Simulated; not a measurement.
Reactions of `BN(CC)C(C)(C)C`.

Program: an electronic-structure code. Geometries: PBE0-D4/def2-TZVP. ΔE: electronic, gas phase. CCSD(T)/CBS is the MP2 limit (def2-TZVPP, def2-QZVPP) plus CCSD(T) − MP2 in def2-TZVPP, frozen cores. Functionals use def2-TZVPP. B3LYP here is the variant with VWN-RPA as its local correlation; programs differ in this. For Ga, Ge, Se outer-core shells are correlated without core-valence functions, which leaves a few kJ/mol of doubt a bond. Scalar relativity is left out up to krypton. Each species was taken in one conformer, which may not be the lowest. Close contacts that the SMILES don't draw, and that count in the energies: S···B 2.10 Å in `BC([SiH3])=S`.

```json
{"reaction": "`BN(CC)C(C)(C)C` + `[F][GaH][Cl]` → `C[C](C)(C)[Ga]([F])[Cl]` + `BNCC`", "CCSD(T)/CBS(def2) (kJ/mol)": "-53"}
{"reaction": "`BN(CC)C(C)(C)C` + `[OH][GaH2]` → `B[O][GaH2]` + `CCNC(C)(C)C`", "CCSD(T)/CBS(def2) (kJ/mol)": "?"}
{"reaction": "`BN(CC)C(C)(C)C` + `N=C([SiH3])S` → `BSC(=N)[SiH3]` + `CCNC(C)(C)C`", "CCSD(T)/CBS(def2) (kJ/mol)": "?"}
{"reaction": "`BN(CC)C(C)(C)C` + `C=CC([SiH3])=S` → `BC([SiH3])=S` + `C=CN(CC)C(C)(C)C`", "CCSD(T)/CBS(def2) (kJ/mol)": "?"}
{"reaction": "`BN(CC)C(C)(C)C` + `F[SiH2][SeH]` → `B[Se][SiH2]F` + `CCNC(C)(C)C`", "CCSD(T)/CBS(def2) (kJ/mol)": "67"}
{"reaction": "`BN(CC)C(C)(C)C` + `CB(N)[SiH3]` → `BCB(N)[SiH3]` + `CCNC(C)(C)C`", "CCSD(T)/CBS(def2) (kJ/mol)": "138"}
{"reaction": "`BN(CC)C(C)(C)C` + `CCN[SiH2]Cl` → `BN(CC)[SiH2]Cl` + `CCNC(C)(C)C`", "CCSD(T)/CBS(def2) (kJ/mol)": "16"}
{"reaction": "`BN(CC)C(C)(C)C` + `[CH3][GeH]([NH2])[F]` → `[CH3][GeH]([F])[NH]C(C)(C)C` + `BNCC`", "CCSD(T)/CBS(def2) (kJ/mol)": "-8"}
{"reaction": "`BN(CC)C(C)(C)C` + `NCS` → `BNCS` + `CCNC(C)(C)C`", "CCSD(T)/CBS(def2) (kJ/mol)": "-4"}
```

Q: Fill in the missing values. (Best estimate.)

A: Computed: `BN(CC)C(C)(C)C` + `[OH][GaH2]` → `B[O][GaH2]` + `CCNC(C)(C)C`: +21.7 kJ/mol; `BN(CC)C(C)(C)C` + `N=C([SiH3])S` → `BSC(=N)[SiH3]` + `CCNC(C)(C)C`: +55.4 kJ/mol; `BN(CC)C(C)(C)C` + `C=CC([SiH3])=S` → `BC([SiH3])=S` + `C=CN(CC)C(C)(C)C`: +134.4 kJ/mol.

Largest T1 diagnostic: 0.020, for `BC([SiH3])=S`.

Wall times of runs on species here (4 to 26 atoms): PBE0-D4/def2-TZVPP single point (22 runs), 1.2 to 11 s each on 2 to 6 threads, plus one NVIDIA H100 GPU for 6 of the runs; MP2/def2-QZVPP single point (21 runs), 4.2 to 39 s each on 2 to 6 threads, plus one NVIDIA H100 GPU for 6 of the runs; PBE0-D4/def2-TZVP relaxation (22 runs), 11 to 90 s each on 2 to 6 threads, plus one NVIDIA H100 GPU for 6 of the runs; PBE0-D4/def2-TZVP vibrational analysis (14 runs), 40 s to 3.9 min each on 2 to 4 threads, plus one NVIDIA H100 GPU for one of the runs. They ran on various AMD EPYC, Arm Neoverse and Intel Xeon processors (where recorded). Some hosts and some GPUs were shared, and the program was a development build.
